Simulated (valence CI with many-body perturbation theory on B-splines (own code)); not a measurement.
## Pa IX in three bases

Calculated by configuration interaction combined with many-body perturbation theory (CI+MBPT): five valence electrons over a frozen Dirac-Fock core [Xe] 4f14 5d10, radial functions for each j: 7 s, 7 p, 7 d, 7 f, 4 g, 2 h, with the one-electron correlation potential Σ1, the two-electron term Σ2, the three-electron term Σ3, Breit, model QED; selected CI, second order for the rest, scaled by the run's own slope (own B-spline code, finite nucleus).

No measured levels were compared; by estimate levels hold to about 250 cm⁻¹ or 0.2 % of their energy and the worst to 1 %, as in measured heavy ions of charge 2 to 7; those with d or f electrons hold less well. Among the levels kept, up to 1400 cm⁻¹ of a level comes from second order outside the variational space, and about a tenth of that is noise between levels of different J, which matters for small intervals.

The reference run has the lowest level (6s^2 6p1/2^2 6p3/2) J=3/2 and an ionisation energy of 113.008 eV. Its largest variational space holds 20000 state functions.

Levels are named by their leading jj configuration (3d3/2^4 stands for four electrons in 3d with j = 3/2), which in mixed levels can hold well under half, so a name can repeat and another be missing. Letters in brackets count levels of one name in rising energy.

Changed runs:
A. basis 5 s, 5 p, 5 d, 5 f, 2 g
B. basis 4 s, 4 p, 4 d, 4 f

Excitation energies of the reference run in cm⁻¹, and shifts in cm⁻¹:

```tsv
Level	Reference	A	B
(6s^2 6p1/2 6p3/2^2) J=3/2	79109	-105	-372
(6s^2 6p1/2 6p3/2^2) J=5/2	83537	+188	+454
(5f5/2 6s^2 6p1/2^2) J=5/2	94112	+430	+1465
(5f7/2 6s^2 6p1/2^2) J=7/2	99698	+690	+2180
(6s^2 6p1/2 6p3/2^2) J=1/2	102097	+43	+241
(5f5/2 6s^2 6p1/2 6p3/2) J=7/2 [a]	165329	+461	+1687
(5f5/2 6s^2 6p1/2 6p3/2) J=5/2 [a]	166890	+504	+1772
(5f5/2 6s^2 6p1/2 6p3/2) J=3/2 [a]	170778	+436	+1520
(5f5/2 6s^2 6p1/2 6p3/2) J=9/2	173793	+563	+1981
(5f7/2 6s^2 6p1/2 6p3/2) J=7/2 [a]	174189	+515	+1761
(5f7/2 6s^2 6p1/2 6p3/2) J=9/2 [a]	176789	+483	+1650
(5f5/2 6s^2 6p1/2 6p3/2) J=3/2 [b]	177243	+255	+828
Ionisation energy (eV)	113.008	-0.040	-0.115
```

Cost: 3 timed runs behind this needed 3.8 to 8 min of wall time each, on one thread of Arm Neoverse N1. The hosts were shared with other jobs, which can slow a run.
